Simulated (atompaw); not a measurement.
# Logarithmic derivatives: selenium (Se), PAW (atompaw)

atompaw 4.2.0.5 input, output lines left out:

```
Se 34
GGA-PBE scalarrelativistic loggrid 1500 logderivrange -18 5 576
4 4 3 0 0 0
4 1 3.5
0 0 0
c
c
v
v
c
v
v
v
2
1.05 0.80 0.95 0.80
n
n
y
-0.85
n
custom rrkj gramschmidtortho sinc
bessel
0.90
1.00
0.90
1.05
1.05
0.70
```

The phase is arctan(r·u′/u) with u = r·R(r), unwrapped; energies in Ry, scanned from -18 to 5 Ry. A pole is an energy at which the radial function vanishes at the test radius. The pseudo phase is shifted by a multiple of π to meet the all-electron one at the reference energy, and phase errors are pseudo minus all-electron; the curves can meet again beyond the range given. Levels narrower than the energy grid can be missing from the lists of poles.

Q: For each channel, where are the poles, and over which energies does the pseudopotential scatter like the atom?

A:

```csv
channel,radius (bohr),reference energy (Ry),"poles, all-electron","poles, pseudo",unbroken range about the reference energy with phases within 0.05 rad,phase error 1 Ry above the reference energy (rad)
s,1.05,-1.61,-14.73,-14.73,the whole range,-0.000
p,1.05,-0.79,-10.01,-10.02,the whole range,-0.000
d,1.05,-4.27,-2.40,-2.39,the whole range,+0.000
```

Phases in the p channel:

```tsv
E (Ry)	all-electron	pseudo
-18.00	1.244	1.243
-17.52	1.229	1.228
-17.04	1.211	1.210
-16.56	1.190	1.189
-16.08	1.164	1.162
-15.60	1.130	1.128
-15.12	1.084	1.083
-14.64	1.019	1.018
-14.16	0.920	0.918
-13.68	0.752	0.750
-13.20	0.433	0.431
-12.72	-0.156	-0.158
-12.24	-0.794	-0.794
-11.76	-1.163	-1.163
-11.28	-1.355	-1.355
-10.80	-1.465	-1.465
-10.32	-1.537	-1.537
-9.84	-1.587	-1.588
-9.36	-1.625	-1.626
-8.88	-1.655	-1.656
-8.40	-1.680	-1.681
-7.92	-1.702	-1.702
-7.44	-1.720	-1.721
-6.96	-1.737	-1.738
-6.48	-1.753	-1.753
-6.00	-1.768	-1.768
-5.52	-1.782	-1.782
-5.04	-1.795	-1.796
-4.56	-1.809	-1.809
-4.08	-1.823	-1.823
-3.60	-1.837	-1.837
-3.12	-1.851	-1.851
-2.64	-1.865	-1.865
-2.16	-1.881	-1.881
-1.68	-1.897	-1.897
-1.20	-1.914	-1.914
-0.72	-1.932	-1.932
-0.24	-1.952	-1.952
0.24	-1.973	-1.973
0.72	-1.997	-1.997
1.20	-2.023	-2.023
1.68	-2.052	-2.052
2.16	-2.084	-2.085
2.64	-2.121	-2.123
3.12	-2.163	-2.165
3.60	-2.212	-2.215
4.08	-2.268	-2.272
4.56	-2.334	-2.340
```

Run time: the atompaw run behind this took 2.9 s of wall time on one thread (processor not recorded).
